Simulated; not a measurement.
Consider the ligand exchange at a Zn–O bond: `[CH3][Zn][O][Si](C)(C)C` + NH₃ → `[CH3][Zn][NH2]` + `C[Si](C)(C)O`.

Calculated with an electronic-structure code (gas phase, PBE0-D4/def2-TZVP geometries, no zero-point term in ΔE). CCSD(T)/CBS adds triple-zeta CCSD(T) − MP2 to the extrapolated MP2 energy (def2 sets, frozen cores). This one scheme is used for every species. Functionals use def2-TZVPP. B3LYP here is the variant with VWN-RPA as its local correlation; programs differ in this. HSE06 is defined as in plane-wave codes. Scalar relativity is left out up to krypton. One conformer a species, not always the lowest.

```json
{"level": "LDA (SPW92)", "ΔE (kJ/mol)": "42.2", "difference from CCSD(T)/CBS": "-15.5"}
{"level": "PBE-D4", "ΔE (kJ/mol)": "49.3", "difference from CCSD(T)/CBS": "-8.4"}
{"level": "revPBE-D4", "ΔE (kJ/mol)": "51.0", "difference from CCSD(T)/CBS": "-6.7"}
{"level": "r2SCAN-D4", "ΔE (kJ/mol)": "54.5", "difference from CCSD(T)/CBS": "-3.2"}
{"level": "B97M-V", "ΔE (kJ/mol)": "58.8", "difference from CCSD(T)/CBS": "1.1"}
{"level": "PBE0-D4", "ΔE (kJ/mol)": "52.1", "difference from CCSD(T)/CBS": "-5.6"}
{"level": "B3LYP-D4", "ΔE (kJ/mol)": "57.0", "difference from CCSD(T)/CBS": "-0.7"}
{"level": "r2SCAN0-D4", "ΔE (kJ/mol)": "55.2", "difference from CCSD(T)/CBS": "-2.5"}
{"level": "HSE06-D4", "ΔE (kJ/mol)": "52.0", "difference from CCSD(T)/CBS": "-5.7"}
{"level": "BHLYP-D4", "ΔE (kJ/mol)": "61.4", "difference from CCSD(T)/CBS": "3.7"}
{"level": "CAM-B3LYP-D4", "ΔE (kJ/mol)": "56.0", "difference from CCSD(T)/CBS": "-1.7"}
{"level": "ωB97X-V", "ΔE (kJ/mol)": "54.4", "difference from CCSD(T)/CBS": "-3.3"}
{"level": "ωB97M-V", "ΔE (kJ/mol)": "52.6", "difference from CCSD(T)/CBS": "-5.1"}
{"level": "B2PLYP", "ΔE (kJ/mol)": "54.7", "difference from CCSD(T)/CBS": "-3.0"}
{"level": "revPBE", "ΔE (kJ/mol)": "45.9", "difference from CCSD(T)/CBS": "-11.8"}
{"level": "BLYP", "ΔE (kJ/mol)": "49.3", "difference from CCSD(T)/CBS": "-8.4"}
{"level": "r2SCAN", "ΔE (kJ/mol)": "53.0", "difference from CCSD(T)/CBS": "-4.7"}
{"level": "PBE0", "ΔE (kJ/mol)": "48.4", "difference from CCSD(T)/CBS": "-9.3"}
{"level": "r2SCANh", "ΔE (kJ/mol)": "53.1", "difference from CCSD(T)/CBS": "-4.6"}
{"level": "r2SCAN0", "ΔE (kJ/mol)": "53.4", "difference from CCSD(T)/CBS": "-4.3"}
{"level": "HSE06", "ΔE (kJ/mol)": "48.4", "difference from CCSD(T)/CBS": "-9.3"}
{"level": "BHLYP", "ΔE (kJ/mol)": "55.5", "difference from CCSD(T)/CBS": "-2.2"}
{"level": "CAM-B3LYP", "ΔE (kJ/mol)": "51.9", "difference from CCSD(T)/CBS": "-5.8"}
{"level": "LC-ωPBE", "ΔE (kJ/mol)": "49.1", "difference from CCSD(T)/CBS": "-8.6"}
{"level": "RPA@PBE/def2-TZVPP", "ΔE (kJ/mol)": "58.6", "difference from CCSD(T)/CBS": "0.9"}
{"level": "HF/def2-SVP", "ΔE (kJ/mol)": "78.0", "difference from CCSD(T)/CBS": "20.3"}
{"level": "MP2/def2-SVP", "ΔE (kJ/mol)": "77.6", "difference from CCSD(T)/CBS": "19.9"}
{"level": "CCSD/def2-SVP", "ΔE (kJ/mol)": "78.1", "difference from CCSD(T)/CBS": "20.4"}
{"level": "CCSD(T)/def2-SVP", "ΔE (kJ/mol)": "78.6", "difference from CCSD(T)/CBS": "20.9"}
{"level": "HF/def2-TZVPP", "ΔE (kJ/mol)": "63.1", "difference from CCSD(T)/CBS": "5.4"}
{"level": "MP2/def2-TZVPP", "ΔE (kJ/mol)": "55.9", "difference from CCSD(T)/CBS": "-1.8"}
{"level": "SCS-MP2/def2-TZVPP", "ΔE (kJ/mol)": "58.1", "difference from CCSD(T)/CBS": "0.4"}
{"level": "CCSD/def2-TZVPP", "ΔE (kJ/mol)": "58.0", "difference from CCSD(T)/CBS": "0.3"}
{"level": "CCSD(T)/def2-TZVPP", "ΔE (kJ/mol)": "57.9", "difference from CCSD(T)/CBS": "0.2"}
{"level": "HF/def2-QZVPP", "ΔE (kJ/mol)": "64.9", "difference from CCSD(T)/CBS": "7.2"}
{"level": "MP2/def2-QZVPP", "ΔE (kJ/mol)": "56.4", "difference from CCSD(T)/CBS": "-1.3"}
{"level": "SCS-MP2/def2-QZVPP", "ΔE (kJ/mol)": "58.4", "difference from CCSD(T)/CBS": "0.7"}
{"level": "HF/CBS(def2)", "ΔE (kJ/mol)": "65.1", "difference from CCSD(T)/CBS": "7.4"}
{"level": "MP2/CBS(def2)", "ΔE (kJ/mol)": "55.7", "difference from CCSD(T)/CBS": "-2.0"}
{"level": "CCSD/CBS(def2)", "ΔE (kJ/mol)": "57.9", "difference from CCSD(T)/CBS": "0.2"}
{"level": "CCSD(T)/CBS", "ΔE (kJ/mol)": "57.7", "difference from CCSD(T)/CBS": "0"}
```

Largest T1 diagnostic among the species: 0.014.

Leaving LDA and LC-ωPBE aside and taking each functional with its dispersion term where it has one, the values spread over 12.1 kJ/mol, from PBE-D4 to BHLYP-D4. LDA lies −3.4 kJ/mol from PBE without D4. In def2-TZVPP, CCSD(T) changes the Hartree–Fock value by −5.3 kJ/mol (the triples alone add −0.2 kJ/mol) and MP2 changes it by −7.2 kJ/mol. The D4 term adds +5.7 kJ/mol with B3LYP and +3.6 kJ/mol with PBE0; it sums over pairs of atoms, weighted by their polarisabilities, and B3LYP, whose exchange is more repulsive, gets the larger term.

CCSD(T)/CBS has its own doubt, a few kJ/mol, so smaller differences from it don't rank the levels.

Wall times of runs on species here (4 to 19 atoms): PBE0-D4/def2-TZVPP single point (4 runs), 0.46 to 9 s each on 2 to 4 threads, plus one NVIDIA H100 GPU for one of the runs; BHLYP-D4/def2-TZVPP single point (4 runs), 0.97 to 8.5 s each on 2 to 4 threads, plus one NVIDIA H100 GPU for one of the runs; CAM-B3LYP-D4/def2-TZVPP single point (4 runs), 0.56 to 9.5 s each on 2 to 4 threads, plus one NVIDIA H100 GPU for one of the runs; B97M-V/def2-TZVPP single point (4 runs), 1.2 to 19 s each on 2 to 4 threads, plus one NVIDIA H100 GPU for one of the runs; wB97M-V/def2-TZVPP single point (4 runs), 1.9 to 30 s each on 2 to 4 threads, plus one NVIDIA H100 GPU for one of the runs; PBE0-D4/def2-TZVP vibrational analysis (3 runs), 7.5 s to 2 min each on 2 to 4 threads, plus one NVIDIA H100 GPU for one of the runs. They ran on AMD EPYC 7R13 or Arm Neoverse V2 (where recorded). Some hosts and some GPUs were shared, and the program was a development build.
